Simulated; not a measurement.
Results of a calculation; reference values are marked as such.
Q: Cf2+, configuration [Rn] 5f9 7s1 (not the ground configuration). Level of theory: Dirac Kohn-Sham, PBE, spin-unpolarised, spherical densities, point nucleus; open shells are shared between the two j in proportion to 2j + 1 (a radial shooting solver on a logarithmic mesh with Libxc functionals). Some entries of the table are withheld. Estimate them.

orbital     occ.  eigenvalue (Ry)  <r> (bohr)
1s1/2          2        -9957.193     0.01237
2s1/2          2        -1906.719     0.05106
2p1/2          2        -1841.270     0.04099
2p3/2          4        -1453.690     0.05209
3s1/2          2        -491.9169      0.1334
3p1/2          2        -462.3588      0.1249
3p3/2          4        -371.5604      0.1448
3d3/2          4        -326.3470         (1)
3d5/2          6        -308.6657         (2)
4s1/2          2        -130.9287      0.2884
4p1/2          2        -117.4031      0.2858
4p3/2          4        -92.98268      0.3240
4d3/2          4        -71.96103      0.3182
4d5/2          6        -67.58614      0.3293
4f5/2          6        -39.89412      0.3132
4f7/2          8        -38.69512      0.3185
5s1/2          2        -30.98433      0.5893
5p1/2          2        -25.49815      0.6087
5p3/2          4        -19.28935      0.6891
5d3/2          4        -11.34070      0.7567
5d5/2          6        -10.41705      0.7843
6s1/2          2         -5.55858       1.290
6p1/2          2         -3.92000       1.432
6p3/2          4         -2.90960       1.680
5f5/2    3.85714         -1.82801       1.118
5f7/2    5.14286         -1.70095       1.152
7s1/2          1              (3)       3.189
6d3/2          0              (4)       2.438
6d5/2          0              (5)       2.560
7p1/2          0         -0.92664       3.771
7p3/2          0         -0.79668       4.282

A: 
(1) 3d3/2 <r> (bohr): 0.1244
(2) 3d5/2 <r> (bohr): 0.1301
(3) 7s1/2 eigenvalue (Ry): -1.25844
(4) 6d3/2 eigenvalue (Ry): -1.18921
(5) 6d5/2 eigenvalue (Ry): -1.12094

Cost: the run behind this took 0.32 s (wall time) on one thread (processor not recorded).
